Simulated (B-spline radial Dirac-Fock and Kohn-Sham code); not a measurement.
## Bh 5p3/2: cross section and angular parameters

System: the Bh atom in the configuration [Rn] 5f14 6d5 7s2 (predicted ground configuration); threshold 368.4 eV (orbital energy of the model). Model: Dirac-Hartree-Slater photoionisation with a Latter tail; cross sections with all multipoles, angular parameters from the dipole term and its interference with E2. Program: a radial B-spline solver.

Input file task.json (cfg lists n, l and occupation; rrms is the nuclear radius in fm):

```json
{"items": [{
  "Z": 107,
  "q": 0,
  "cfg": [[1, 0, 2], [2, 0, 2], [2, 1, 6], [3, 0, 2], [3, 1, 6], [3, 2, 10], [4, 0, 2], [4, 1, 6], [4, 2, 10], [4, 3, 14], [5, 0, 2], [5, 1, 6], [5, 2, 10], [5, 3, 14], [6, 0, 2], [6, 1, 6], [6, 2, 5], [7, 0, 2]],
  "A": 270,
  "rrms": 5.9733,
  "do": "xps",
  "hv": [56.4, 60.2, 80, 94.0, 100, 113.0, 247.0, 263.0, 280.0, 300, 353.0, 397.0, 400, 733.0, 987.0, 1140.0, 1480.0, 2440.0, 2984.4, 3730.0, 6000, 6290.0, 6800.0, 7820.0, 7970.0, 8080.0, 9100.0, 9251.7, 12000]
}]}
```

Command: `python xray2_run.py task.json out`

For linearly polarised light dσ/dΩ = σ/(4π) [1 + β P₂(cos θ) + (δ + γ cos²θ) sin θ cos φ], with θ from the polarisation vector and φ the angle between the beam and the projection of the electron momentum on the plane normal to the polarisation.

```
hν (eV)  σ (kb)       β       γ       δ
    397     226  -0.812  -0.036   0.046
    400     225  -0.817  -0.023   0.042
    733     113  -0.036  -0.019   0.090
    987    80.4   0.379   0.200   0.067
   1140    67.1   0.548   0.287   0.053
   1480       ?       ?       ?       ?
   2440    22.2   1.176   0.345  -0.005
 2984.4    15.9   1.289   0.267  -0.011
   3730    10.8   1.397   0.161  -0.012
   6000    4.55   1.575  -0.025   0.000
   6290    4.15   1.590  -0.034   0.002
   6800    3.56   1.612  -0.044   0.006
   7820    2.70   1.649  -0.042   0.013
   7970    2.60   1.654  -0.039   0.014
   8080    2.52   1.657  -0.037   0.015
   9100    1.98   1.685  -0.007   0.021
 9251.7    1.91   1.688  -0.001   0.022
  12000    1.10   1.737   0.154   0.036
```

Question: Give the values at 1480 eV.

Answer: σ = 47.0 kb, β = 0.807, γ = 0.383, δ = 0.028.

Values without a named source are computed, but for edge energies of neutral atoms, which are taken from tables.
